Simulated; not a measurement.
Values are calculated unless marked as measured or tabulated.
Species: the rhodium ion Rh3+. Configuration: [Ar] 3d10 4s2 4p5 4d6 5d1 (not the ground configuration).

Code: a radial shooting solver on a logarithmic mesh with Libxc functionals. Model: Dirac Kohn-Sham, PBE, spin-unpolarised, spherical densities, finite nucleus; open shells fill j = l - 1/2 first; Fermi nuclear charge, rms radius 4.4945 fm.

Energy parts (hartree):
total: -4780.05191
kinetic: 4983.58915
electron-nucleus: -11501.48297
Hartree: 1874.93864
exchange-correlation: -137.09673

Orbitals (lengths in bohr, moments of r in powers of bohr):
orbital  occ.  eigenvalue (hartree)     <r^2>      <r^4>
1s1/2       2             -847.9993  0.001438  5.366e-06
2s1/2       2             -124.4477   0.02368  0.0009676
2p1/2       2             -115.3607   0.01777  0.0006350
2p3/2       4             -110.0452   0.01911  0.0007232
3s1/2       2             -23.70059    0.1745    0.04685
3p1/2       2             -20.14297    0.1706    0.04713
3p3/2       4             -19.22780    0.1800    0.05236
3d3/2       4             -12.92949    0.1619    0.04970
3d5/2       6             -12.74891    0.1649    0.05139
4s1/2       2              -4.71515     1.051      1.640
4p1/2       2              -3.61228     1.211      2.253
4p3/2       3              -3.45996     1.275      2.495
4d3/2       4              -1.76166     1.968      6.644
4d5/2       2              -1.74165     2.001      6.868
4f5/2       0              -0.46722     13.77      325.7
4f7/2       0              -0.46705     13.79      326.5
5s1/2       0              -1.24440     6.220      55.92
5p1/2       0              -0.97764     8.123      96.10
5p3/2       0              -0.95496     8.480      104.4
5d3/2       1              -0.59938     15.39      341.6
5d5/2       0              -0.59668     15.53      347.7
6d3/2       0              -0.31257     52.11       3732

The highest occupied level is 5d3/2 at -16.310 eV. The configuration is held as typed, so some empty levels lie below it. Summed over all electrons, <r^2> = 38.82 bohr^2, which gives a Langevin (diamagnetic) susceptibility term of -30.7 x 10^-6 cm^3/mol. The density falls to 0.001 e/bohr^3 at r = 4.44 bohr.

Cost: the calculation behind this took 0.19 s on one thread (processor not recorded).
